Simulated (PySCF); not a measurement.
Excited states between 380 and 750 nm. Vertical TDDFT excitations of isolated species (PySCF; the level stands beside each; core orbitals frozen in the response), one conformer each, no solvent. Atoms past krypton carry core potentials; spin–orbit coupling is left out. Ions are computed without counter-ions or solvent.

1. `[H]/N=C\C(=O)CC(F)(F)F`
2. `CC#C/C=C/[CH+]C`
3. `CCCCCCCCO`
4. `[N]#[Ru-]([F])([F])([F])[F]`
5. `C(Cl)(Cl)[SiH]1OCCCO1`
6. `CCC(CC)CC`
7. `CC#C[C@@H]1CC12C=CC=C2`
8. `CCC[C@H](C)CC`
9. `CCB(Cl)Cl`

For which of them does the calculation put a singlet between 380 and 750 nm?

2 and 4.

1. (wB97X-D/def2-SVPD on a GFN2-xTB geometry) 367 nm (f 0.001); 279 nm (f 0.001); 183 nm (f 0.178); 171 nm (f 0.001); 157 nm (f 0.004). No computed singlet lies in the visible range (380 to 750 nm); the lowest, at 367 nm, stands 0.12 eV above its violet end (3.26 eV); a Tamm–Dancoff triplet lies at 442 nm, without intensity as long as spin–orbit coupling is left out.
2. (B3LYP/def2-SVPD on a PBE0-D3(BJ)/def2-SVP geometry) 480 nm (f 0.000); 308 nm (f 0.833); 237 nm (f 0.001); 216 nm (f 0.056); 208 nm (f 0.001). S1 lies in the visible range (380 to 750 nm), at 480 nm, dark in the vertical dipole picture (f under 0.0005); light of that wavelength is blue to green-blue, and its complementary colour is yellow to orange; a Tamm–Dancoff triplet lies at 596 nm, without intensity as long as spin–orbit coupling is left out.
3. (B3LYP/def2-SVPD on a PBE0-D3(BJ)/def2-SVP geometry) 185 nm (f 0.006); 163 nm (f 0.004); 161 nm (f 0.029); 159 nm (f 0.005); 155 nm (f 0.003).
4. (B3LYP/def2-SVPD on a PBE0-D3(BJ)/def2-SVP geometry) 493 nm (f 0.001 summed over 2 states); 408 nm (f 0.000); 275 nm (f 0.000); 246 nm (f 0.000); 237 nm (f 0.000). 3 computed singlets (S1 to S3) lie in the visible range (380 to 750 nm), S1 for one at 493 nm, dark in the vertical dipole picture (f under 0.0005); light of that wavelength is blue-green, and its complementary colour is red; a Tamm–Dancoff triplet lies at 635 nm, without intensity as long as spin–orbit coupling is left out.
5. (B3LYP/def2-SVPD on a PBE0-D3(BJ)/def2-SVP geometry) 203 nm (f 0.012); 188 nm (f 0.002); 180 nm (f 0.029); 180 nm (f 0.005); 177 nm (f 0.000).
6. (CAM-B3LYP/def2-SVPD on a PBE0-D3(BJ)/def2-SVP geometry) 145 nm (f 0.000); 144 nm (f 0.002); 142 nm (f 0.011); 139 nm (f 0.004); 138 nm (f 0.007).
7. (CAM-B3LYP/def2-SVPD on a PBE0-D3(BJ)/def2-SVP geometry) 262 nm (f 0.042); 220 nm (f 0.209); 208 nm (f 0.035); 198 nm (f 0.005); 196 nm (f 0.002).
8. (PBE0/def2-SVPD on a PBE0-D3(BJ)/def2-SVP geometry) 149 nm (f 0.002); 145 nm (f 0.016); 145 nm (f 0.001); 143 nm (f 0.004); 142 nm (f 0.015).
9. (PBE0/def2-SVPD on a PBE0-D3(BJ)/def2-SVP geometry) 207 nm (f 0.000); 205 nm (f 0.000); 175 nm (f 0.117); 166 nm (f 0.067); 165 nm (f 0.028).

Wall times: TDDFT wB97X-D/def2-SVPD (13 atoms), 90 s; TDDFT PBE0/def2-SVPD (2 runs, 10 to 23 atoms), 81 s to 9.5 min each; TDDFT B3LYP/def2-SVPD (4 runs, 6 to 27 atoms), 17 s to 14 min each; TDDFT CAM-B3LYP/def2-SVPD (2 runs, 20 to 23 atoms), 8.9 to 17 min each. They ran on one thread of Arm Neoverse N1 (where recorded). The times give a sense of scale, and aren't a controlled comparison. Some hosts were shared, so the times are rough.
